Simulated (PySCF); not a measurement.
**Correlation energy of At⁺ (astatine, charge +1)**

[Xe] 4f14 5d10 6s1 6p4 7s1, high-spin 5P determinant (an excited configuration). Calculation: PySCF 2.14, in aug-cc-pVTZ-PP with ECP60MDF; scalar relativity through the core potential. Frozen: 5s2 5p6 5d10; 6 electrons correlated.

MP2 pair energies summed by pair of shells (mhartree):

```json
{"pair": "6p-6p", "energy": "-51.58", "share (%)": "62.0"}
{"pair": "6p-7s", "energy": "-24.11", "share (%)": "29.0"}
{"pair": "6s-6p", "energy": "-7.18", "share (%)": "8.6"}
{"pair": "6s-7s", "energy": "-0.32", "share (%)": "0.4"}
```

Total MP2 correlation energy: -83.19 mhartree.

Same-spin part -23.79 and opposite-spin part -59.40 mhartree; SCS-MP2 scales them by 1/3 and 6/5 to -79.21 mhartree.

Spin-orbit coupling is strong in this species, so the high-spin LS determinant is a model state.
